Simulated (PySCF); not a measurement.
## ²⁹Si chemical shifts

- σ from GIAO-PBE0/pcSseg-1
- GFN2-xTB structure
- program: PySCF 2.14.0 with density-fitted response routines
- relativity neglected, single conformer, equivalent nuclei averaged, isolated molecule

Shieldings were converted by a linear fit to measured shifts: ²⁹Si: δ = 279.94 − 0.822σ (rms 8.9 ppm, 72 shifts, 25.8 ppm with the 6 outliers that the fit left out vs TMS, solution or neat liquid). Occasional misses reach two or three times the rms, and more in compound classes unlike the fitted ones.

Question: Give the ²⁹Si shifts of `CC#C[Si@](N)(P)[SiH2]C`, `O=C(Cl)/C(F)=C/[SiH3]`, `C1C[SiH]2CC[SiH]1CC2`, `ClC[C@@H]1CC[SiH2]1`, `C=Cn1nncc1[SiH3]`, `CC(=O)C#CC1=C[SiH2][C@H]1C`, `C#CC1=C([S@@](C)=O)C[SiH2]C1`, `CN(C)[SiH2]N(C)CCN`.

Answer: 
```json
{"compound": "[CH3:1][C:2]#[C:3][Si@:4]([NH2:5])([PH2:6])[SiH2:7][CH3:8]", "environment": "Si4: silicon bonded to C, N, P, Si", "δ (ppm)": "-38.3"}
{"compound": "[CH3:1][C:2]#[C:3][Si@:4]([NH2:5])([PH2:6])[SiH2:7][CH3:8]", "environment": "Si7: silicon bonded to C, Si, 2 H", "δ (ppm)": "-65.8"}
{"compound": "O=C(Cl)/C(F)=C/[SiH3]", "environment": "silicon bonded to C, 3 H", "δ (ppm)": "-77.6"}
{"compound": "C1C[SiH]2CC[SiH]1CC2", "environment": "silicon bonded to 3 C, H, in a 6-membered ring (×2)", "δ (ppm)": "-34.7"}
{"compound": "ClC[C@@H]1CC[SiH2]1", "environment": "silicon bonded to 2 C, 2 H, in a 4-membered ring", "δ (ppm)": "-35.6"}
{"compound": "C=Cn1nncc1[SiH3]", "environment": "silicon bonded to C, 3 H", "δ (ppm)": "-81.0"}
{"compound": "CC(=O)C#CC1=C[SiH2][C@H]1C", "environment": "silicon bonded to 2 C, 2 H, in a 4-membered ring", "δ (ppm)": "-38.9"}
{"compound": "C#CC1=C([S@@](C)=O)C[SiH2]C1", "environment": "silicon bonded to 2 C, 2 H, in a 5-membered ring", "δ (ppm)": "-36.6"}
{"compound": "CN(C)[SiH2]N(C)CCN", "environment": "silicon bonded to 2 N, 2 H", "δ (ppm)": "-30.9"}
```

Cost: 8 timed runs behind this (PBE0/pcSseg-1 NMR shielding; inputs of 11 to 26 atoms) took 19 s to 2 min of wall time each (median 45 s), on one thread of Arm Neoverse N1 or Intel Xeon 6975P-C (where recorded). Some hosts were shared with other jobs.
